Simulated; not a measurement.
Input and output for (HMg-mu-Me)2 (C₂H₈Mg₂).

```yaml
crystal:
  periodic: [false, false, false]
  atoms:
    - {symbol: Mg, position_ang: [-0.099408, 1.251840, 0.551422]}
    - {symbol: H, position_ang: [-0.267795, 2.784184, 1.278766]}
    - {symbol: C, position_ang: [-1.687552, -0.343042, 0.498672]}
    - {symbol: Mg, position_ang: [0.102368, -1.254924, -0.543692]}
    - {symbol: H, position_ang: [0.294565, -2.812467, -1.208959]}
    - {symbol: C, position_ang: [1.682387, 0.348529, -0.512178]}
    - {symbol: H, position_ang: [-1.820095, -0.394841, 1.597301]}
    - {symbol: H, position_ang: [-2.145289, -1.286205, 0.140245]}
    - {symbol: H, position_ang: [-2.410581, 0.422727, 0.153335]}
    - {symbol: H, position_ang: [2.439419, -0.262101, 0.018171]}
    - {symbol: H, position_ang: [2.052341, 1.384848, -0.382955]}
    - {symbol: H, position_ang: [1.859630, 0.161471, -1.590127]}
basis:
  gaussian: {orbitals: def2-TZVP}
hamiltonian: {xc: {name: wB97X-V}}
scf: {omitted_lower_state_checks: [starts]}
```

```sh
$ dft run in.yaml --threads 4 --pin off --events-out ev --progress --plain --max-ram 3916MiB
```

Output, abridged:

```
Functional definition: wB97X-V
1288 factors; their error is unknown
396 factors; integrals over basis functions are off by at most 1.9e-5 eV
mean field evaluation 1: about -13085.3098 eV, gradient 5.0e1 eV
mean field evaluation 2: about -13088.1607 eV, gradient 3.5e1 eV
mean field evaluation 4: about -13091.1567 eV, gradient 5.1e-1 eV
mean field evaluation 8: about -13091.1823 eV, gradient 2.6e-1 eV
mean field -13091.18242616 eV, -481.0920806393 hartree, gradient 3.7e-5 eV, S^2 0.000000; 0 other end points of the search recorded, 0 dependent functions left out
reference -13091.18242304 eV, -481.0920805247 hartree; 22, 22 occupied and 152, 152 virtual orbitals, 1288 factors
Total energy: -13091.18242304 eV, -481.0920805247 hartree
Checks for a lower state left out: starts
```

Run time 10 s (4 threads of Intel Xeon on a shared host).
